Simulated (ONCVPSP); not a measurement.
**Logarithmic derivatives: neptunium (Np), ONCV**

```
Element                 : neptunium (Np)
Generator               : ONCVPSP 4.0.1
Type                    : optimised norm-conserving Vanderbilt (ONCV)
Functional              : PBE
Relativity              : scalar-relativistic
Frozen core             : [Rn]
Valence charge          : 7
Reference configuration : 5f4 6d1 7s1.5 (charge +0.5)
Partial waves           : 7s: rc 3.30 bohr, ncon 3, nbas 7, qcut 2 1/bohr, 2 projectors, debl 0.7 Ha; p scattering state at 0.06 Ha: rc 3.50 bohr, ncon 4, nbas 9, qcut 2.3 1/bohr, 1 projector; 6d: rc 3.00 bohr, ncon 3, nbas 6, qcut 3 1/bohr, 2 projectors, debl 2.2 Ha; 5f: rc 1.80 bohr, ncon 4, nbas 8, qcut 10.2 1/bohr, 2 projectors, debl 1.5 Ha
Local potential         : polynomial inside 1.80 bohr (lpopt 5, dvloc0 4 Ha)
Core correction         : none
```

In the p channel the program set the typed energies aside and used 0.050 Ha.

The phase is arctan(r·R′/R) of the radial function R(r), unwrapped; energies in Ha, scanned from -2 to 5 Ha. A pole is an energy at which the radial function vanishes at the test radius. The pseudo phase is shifted by a multiple of π to meet the all-electron one at the reference energy, and phase errors are pseudo minus all-electron; the curves can meet again beyond the range given. Levels narrower than the energy grid can be missing from the lists of poles. Where the grid stepped over a known ghost or core level, its pole and its step of π were put in at the level’s energy.

Task: For each channel, where are the poles, and over which energies does the pseudopotential scatter like the atom?

Result:

```tsv
channel	radius (bohr)	reference energy (Ha)	poles, all-electron	poles, pseudo	unbroken range about the reference energy with phases within 0.05 rad	phase error 1 Ha above the reference energy (rad)
s	3.34	-0.25	-1.93, 0.60, 3.73	-0.93, 0.60, 2.33, 4.92	-0.9 to 1.4	-0.001
p	3.55	0.05	-0.96, 1.04, 3.94	-0.32, 0.89, 2.74	-0.2 to 1.0	-0.059
d	3.04	-0.18	0.29, 3.23	0.29, 3.26	below 4.5	+0.001
f	1.83	-0.26	0.32	0.32	the whole range	+0.000
```

Note: ghosts flagged at negative energy: s at -25.4 eV, p at -9.0 eV; GHOST(+) flagged for d at 282.7 eV. A true bound ghost makes a file unfit for plane-wave use.

Phases in the f channel:

| E (Ha) | all-electron | pseudo |
| --- | --- | --- |
| -1.98 | 1.151 | 1.152 |
| -1.62 | 1.060 | 1.060 |
| -1.26 | 0.882 | 0.883 |
| -0.90 | 0.424 | 0.425 |
| -0.54 | -0.638 | -0.638 |
| -0.18 | -1.274 | -1.274 |
| 0.18 | -1.514 | -1.514 |
| 0.54 | -1.646 | -1.646 |
| 0.90 | -1.748 | -1.748 |
| 1.26 | -1.852 | -1.852 |
| 1.62 | -1.986 | -1.986 |
| 1.98 | -2.200 | -2.199 |
| 2.34 | -2.610 | -2.604 |
| 2.70 | -3.311 | -3.295 |
| 3.06 | -3.903 | -3.887 |
| 3.42 | -4.205 | -4.193 |
| 3.78 | -4.364 | -4.353 |
| 4.14 | -4.460 | -4.450 |
| 4.50 | -4.524 | -4.514 |
| 4.86 | -4.571 | -4.561 |

The phases are scanned on a grid, which can step over a narrow ghost, so a range of agreement may be shorter than given.

Cost: the ONCVPSP run behind this took 7.1 s on one thread (processor not recorded).
